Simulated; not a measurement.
All-electron atom: I V in [Kr] 4d10 5s2 5p1.

Calculated with a radial shooting solver on a logarithmic mesh with Libxc functionals: Dirac Kohn-Sham, OLYP, spin-unpolarised, spherical densities, finite nucleus; open shells fill j = l - 1/2 first; Fermi nuclear charge, rms radius 4.75 fm.

Energy parts (eV):
| part | energy |
|---|---|
| total | -193688.258 |
| kinetic | 205292.462 |
| electron-nucleus | -468490.935 |
| Hartree | 74492.603 |
| exchange-correlation | -4982.387 |

Orbitals (lengths in bohr, moments of r in powers of bohr; <r^-3> diverges for s and p1/2; r(max) is where P^2 peaks):
| orbital | occ. | eigenvalue (eV) | <r^-3> | <r^2> | r(max) |
|---|---|---|---|---|---|
| 1s1/2 | 2 | -33001.60 | - | 0.001005 | 0.01754 |
| 2s1/2 | 2 | -5140.148 | - | 0.01613 | 0.09926 |
| 2p1/2 | 2 | -4826.314 | - | 0.01193 | 0.07613 |
| 2p3/2 | 4 | -4527.641 | 5230 | 0.01321 | 0.08093 |
| 3s1/2 | 2 | -1074.548 | - | 0.1126 | 0.2858 |
| 3p1/2 | 2 | -944.7685 | - | 0.1073 | 0.2722 |
| 3p3/2 | 4 | -888.4722 | 1007 | 0.1154 | 0.2829 |
| 3d3/2 | 4 | -660.0143 | 161.4 | 0.09696 | 0.2297 |
| 3d5/2 | 6 | -648.1507 | 149.3 | 0.09930 | 0.2327 |
| 4s1/2 | 2 | -225.9264 | - | 0.6167 | 0.6802 |
| 4p1/2 | 2 | -180.5458 | - | 0.6768 | 0.6980 |
| 4p3/2 | 4 | -169.5459 | 197.2 | 0.7261 | 0.7223 |
| 4d3/2 | 4 | -96.3988 | 24.32 | 0.9511 | 0.7714 |
| 4d5/2 | 6 | -94.6499 | 22.29 | 0.9735 | 0.7798 |
| 5s1/2 | 2 | -57.1128 | - | 3.558 | 1.626 |
| 5p1/2 | 1 | -45.3944 | - | 4.480 | 1.794 |
| 5p3/2 | 0 | -43.7808 | 29.05 | 4.777 | 1.854 |
| 5d3/2 | 0 | -27.9082 | 2.659 | 8.390 | 2.414 |
| 5d5/2 | 0 | -27.7175 | 2.461 | 8.520 | 2.439 |
| 6s1/2 | 0 | -25.2974 | - | 14.55 | 3.560 |
| 4f5/2 | 0 | -23.3769 | 1.049 | 4.942 | 1.316 |
| 4f7/2 | 0 | -23.3146 | 1.024 | 4.994 | 1.333 |
| 6p1/2 | 0 | -21.3760 | - | 17.55 | 3.911 |
| 6p3/2 | 0 | -20.8648 | 9.401 | 18.23 | 3.992 |

The highest occupied level is 5p1/2 at -45.394 eV. The density falls to 0.001 e/bohr^3 at r = 3.38 bohr. Summed over all electrons, <r^2> = 28.73 bohr^2, which gives a Langevin (diamagnetic) susceptibility term of -22.8 x 10^-6 cm^3/mol. For comparison, the ionisation energy in NIST's Atomic Spectra Database is 51.52 eV (measured). In exact Kohn-Sham theory the highest level is minus the ionisation energy, but local and semilocal functionals leave it too shallow, through self-interaction and a potential that decays too fast; potentials with the right tail come closer.

Beside tabulated values, note that spin-unpolarised runs miss the spin-polarisation part of the exchange energy of open shells.

Run time: the run behind this took 0.16 s (wall time) on one thread (processor not recorded).
